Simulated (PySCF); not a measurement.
**r2SCAN on Po³⁺ (polonium, charge +3)**

Configuration: [Xe] 4f14 5d10 6s2 6p1, 2P determinant. Computed with PySCF 2.14 in aug-cc-pwCVQZ-PP with ECP60MDF (10s10p8d6f4g1h, 169 functions), with a scalar-relativistic core potential.

```
Total energy                                                  : -235.9709 hartree
One-electron energy                                           : -387.8148 hartree
Hartree (Coulomb) energy                                      : 169.3650 hartree
Exchange-correlation energy                                   : -17.5211 hartree
⟨S²⟩                                                          : 0.7525
⟨L²⟩                                                          : 2.008
Sum of ⟨r⟩                                                    : 25.36 bohr
Sum of ⟨r²⟩                                                   : 37.49 bohr²
Traceless quadrupole moment −½Σ⟨3z² − r²⟩ along its main axis : -2.44 e·bohr²
Time after the integrals                                      : 9.8 s of wall time on 2 threads of Neoverse-V1 (shared host)
```

| shell | electrons | mean orbital energy (eV) | spread (eV) | rms radius, mean of both spins (bohr) |
| --- | --- | --- | --- | --- |
| 5s α | 1 | -204.43 | 0 | 0.870 |
| 5s β | 1 | -204.30 | 0 | 0.870 |
| 5p α | 3 | -139.15 | 0.487 | 0.986 |
| 5p β | 3 | -139.07 | 0.658 | 0.986 |
| 5d α | 5 | -62.989 | 0.546 | 1.25 |
| 5d β | 5 | -62.833 | 0.790 | 1.25 |
| 6s α | 1 | -44.237 | 0 | 2.04 |
| 6s β | 1 | -43.199 | 0 | 2.04 |
| 6p α | 1 | -30.813 | 0 | 2.49 |

Energies and moments cover only the electrons outside the core potential. Spin-orbit coupling, absent here, splits the open shell strongly.
